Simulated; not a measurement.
Born–Oppenheimer molecular dynamics of BClFH$_{2}$N (6 atoms, charge 0, multiplicity 1). It starts from a relaxed structure.

Computed with an electronic-structure code, RKS B3LYP-D4/def2-SVP.

| Quantity | Value |
| --- | --- |
| ensemble | NVT, Langevin thermostat |
| time step | 0.25 fs |
| steps asked | 300 |
| set temperature | 50 K |
| friction | 0.001 /fs |
| seed | 907926 |

Frames 5 fs apart, positions in Å, forces in eV/Å.

Velocities at 10 fs (Å/ps):

```
B 3.63 -1.01 1.76
N -1.60 0.29 -0.54
H -3.67 -1.84 5.59
H 0.46 1.39 1.76
Cl 0.40 0.12 0.01
F -1.21 -0.21 -0.68
```

```xyz
6
Properties=species:S:1:pos:R:3:forces:R:3 time_fs=10 energy_less_start_eV=0.013 T=22
B 0.012 -0.036 0.080 0.62 0.39 -0.03
N 0.001 0.009 1.470 -0.12 -0.13 0.19
H -0.863 -0.098 1.998 0.17 0.06 -0.09
H 0.836 0.121 2.032 -0.02 -0.05 -0.04
Cl 1.546 0.121 -0.844 -0.28 -0.10 0.21
F -1.115 -0.118 -0.604 -0.38 -0.18 -0.24
6
Properties=species:S:1:pos:R:3:forces:R:3 time_fs=15 energy_less_start_eV=0.019 T=15
B 0.032 -0.037 0.087 -0.64 0.31 -0.70
N -0.006 0.009 1.471 0.46 -0.07 0.17
H -0.853 -0.098 2.006 -0.29 0.00 0.05
H 0.828 0.119 2.030 0.07 -0.03 0.05
Cl 1.547 0.122 -0.844 -0.14 -0.09 0.18
F -1.121 -0.120 -0.608 0.54 -0.12 0.25
6
Properties=species:S:1:pos:R:3:forces:R:3 time_fs=20 energy_less_start_eV=0.020 T=15
B 0.040 -0.031 0.080 -1.01 0.19 -0.24
N -0.008 0.008 1.474 0.16 -0.10 0.09
H -0.875 -0.096 2.003 0.26 0.06 -0.24
H 0.829 0.106 2.038 -0.12 -0.04 -0.01
Cl 1.548 0.121 -0.843 -0.01 -0.06 0.10
F -1.121 -0.124 -0.610 0.71 -0.06 0.30
6
Properties=species:S:1:pos:R:3:forces:R:3 time_fs=25 energy_less_start_eV=0.010 T=30
B 0.028 -0.020 0.068 -0.09 0.10 0.67
N -0.007 0.005 1.476 0.27 -0.03 -0.94
H -0.879 -0.085 1.968 -0.29 -0.02 0.23
H 0.815 0.085 2.052 0.12 0.01 0.09
Cl 1.549 0.119 -0.841 -0.04 -0.02 0.05
F -1.113 -0.129 -0.609 0.03 -0.04 -0.10
6
Properties=species:S:1:pos:R:3:forces:R:3 time_fs=30 energy_less_start_eV=0.016 T=23
B 0.015 -0.007 0.068 0.82 -0.04 0.51
N -0.004 0.000 1.465 -0.43 -0.01 0.17
H -0.901 -0.071 1.955 0.42 0.02 -0.15
H 0.806 0.061 2.074 -0.09 0.02 -0.23
Cl 1.550 0.117 -0.840 -0.14 0.01 0.08
F -1.105 -0.134 -0.610 -0.58 0.00 -0.39
6
Properties=species:S:1:pos:R:3:forces:R:3 time_fs=35 energy_less_start_eV=0.020 T=18
B 0.018 0.007 0.077 0.53 -0.27 -0.53
N -0.005 -0.006 1.456 -0.01 0.10 0.34
H -0.884 -0.057 1.938 -0.40 -0.06 0.26
H 0.794 0.046 2.065 0.28 0.06 0.00
Cl 1.550 0.115 -0.837 -0.11 0.06 0.10
F -1.103 -0.137 -0.615 -0.28 0.11 -0.16
6
Properties=species:S:1:pos:R:3:forces:R:3 time_fs=40 energy_less_start_eV=0.019 T=20
B 0.032 0.016 0.074 -0.40 -0.47 -0.63
N -0.007 -0.008 1.454 -0.14 0.14 0.75
H -0.901 -0.053 1.948 0.39 -0.02 -0.11
H 0.820 0.043 2.042 -0.22 0.04 -0.10
Cl 1.550 0.113 -0.833 0.12 0.10 -0.02
F -1.105 -0.137 -0.623 0.24 0.22 0.11
6
Properties=species:S:1:pos:R:3:forces:R:3 time_fs=45 energy_less_start_eV=0.022 T=16
B 0.037 0.016 0.060 -0.75 -0.47 0.44
N -0.010 -0.007 1.462 0.36 0.16 -0.86
H -0.880 -0.058 1.960 -0.29 -0.05 0.25
H 0.829 0.049 2.013 0.13 0.05 0.29
Cl 1.550 0.113 -0.830 0.31 0.11 -0.16
F -1.104 -0.134 -0.628 0.24 0.20 0.03
6
Properties=species:S:1:pos:R:3:forces:R:3 time_fs=50 energy_less_start_eV=0.013 T=29
B 0.027 0.005 0.053 -0.17 -0.24 0.86
N -0.008 -0.003 1.460 0.13 0.08 -0.11
H -0.874 -0.071 1.996 0.25 0.01 -0.25
H 0.835 0.066 2.025 -0.23 0.00 -0.15
Cl 1.552 0.114 -0.827 0.23 0.07 -0.14
F -1.099 -0.129 -0.633 -0.21 0.07 -0.21
6
Properties=species:S:1:pos:R:3:forces:R:3 time_fs=55 energy_less_start_eV=0.009 T=35
B 0.013 -0.012 0.064 0.54 0.04 0.02
N -0.004 0.003 1.453 -0.14 -0.02 0.23
H -0.849 -0.086 2.000 -0.23 -0.01 -0.08
H 0.819 0.084 2.026 0.31 0.03 -0.01
Cl 1.556 0.115 -0.825 -0.05 0.01 0.04
F -1.096 -0.122 -0.642 -0.44 -0.04 -0.19
6
Properties=species:S:1:pos:R:3:forces:R:3 time_fs=60 energy_less_start_eV=0.015 T=28
B 0.010 -0.027 0.075 0.52 0.24 -0.88
N 0.000 0.008 1.452 -0.04 -0.08 0.72
H -0.858 -0.097 1.982 0.01 0.04 0.03
H 0.842 0.098 2.013 -0.16 -0.04 -0.13
Cl 1.560 0.116 -0.823 -0.19 -0.06 0.14
F -1.099 -0.115 -0.652 -0.14 -0.11 0.13
6
Properties=species:S:1:pos:R:3:forces:R:3 time_fs=65 energy_less_start_eV=0.019 T=21
B 0.017 -0.038 0.070 0.05 0.38 -0.45
N 0.002 0.010 1.460 -0.33 -0.18 -0.33
H -0.868 -0.100 1.972 0.19 0.07 0.13
H 0.856 0.104 1.989 -0.03 -0.03 0.22
Cl 1.562 0.117 -0.819 -0.10 -0.09 0.07
F -1.102 -0.110 -0.662 0.22 -0.14 0.36
```

Of the whole run (75 fs, mean temperature of the second half 23 K): The mean temperature of the second half is 53 % below the set value. A run of 0.075 ps of so small a system gives no equilibrium averages.

The run took 11 min on 1 thread of Arm Neoverse V1, with other jobs on the host, peak memory 0.12 GiB.
